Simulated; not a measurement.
Species: the plutonium ion Pu2+. Configuration: [Rn] 5f6 (the NIST ground configuration). Method: Dirac Kohn-Sham, PBE, spin-unpolarised, spherical densities, point nucleus; open shells are shared between the two j in proportion to 2j + 1; speed of light set to 13703.6 atomic units (100 times the physical value, a model run); computed with a radial shooting solver on a logarithmic mesh with Libxc functionals.

Unscreened Slater integrals over Kohn-Sham orbitals (eV). Large and small components are both included.

| integral | value |
|---|---|
| F0(5f7/2,5f7/2) | 19.988 |
| F2(5f7/2,5f7/2) | 9.8655 |
| F4(5f7/2,5f7/2) | 6.4117 |
| F6(5f7/2,5f7/2) | 4.6958 |
| F0(5f7/2,5f5/2) | 19.988 |
| F2(5f7/2,5f5/2) | 9.8655 |
| F4(5f7/2,5f5/2) | 6.4117 |
| G2(5f7/2,5f5/2) | 9.8655 |
| G4(5f7/2,5f5/2) | 6.4117 |
| G6(5f7/2,5f5/2) | 4.6958 |
| F0(5f7/2,6p3/2) | 15.099 |
| F2(5f7/2,6p3/2) | 6.3751 |
| G2(5f7/2,6p3/2) | 3.9194 |
| G4(5f7/2,6p3/2) | 2.9240 |
| F0(5f7/2,6p1/2) | 15.099 |
| G4(5f7/2,6p1/2) | 2.9241 |
| F0(5f5/2,5f5/2) | 19.988 |
| F2(5f5/2,5f5/2) | 9.8656 |
| F4(5f5/2,5f5/2) | 6.4117 |
| F0(5f5/2,6p3/2) | 15.099 |
| F2(5f5/2,6p3/2) | 6.3751 |
| G2(5f5/2,6p3/2) | 3.9194 |
| G4(5f5/2,6p3/2) | 2.9240 |
| F0(5f5/2,6p1/2) | 15.099 |
| G2(5f5/2,6p1/2) | 3.9195 |
| F0(6p3/2,6p3/2) | 13.156 |
| F2(6p3/2,6p3/2) | 7.2147 |
| F0(6p3/2,6p1/2) | 13.156 |
| G2(6p3/2,6p1/2) | 7.2147 |
| F0(6p1/2,6p1/2) | 13.156 |

Cost: the calculation behind this took 0.23 s of wall time on one thread (processor not recorded).
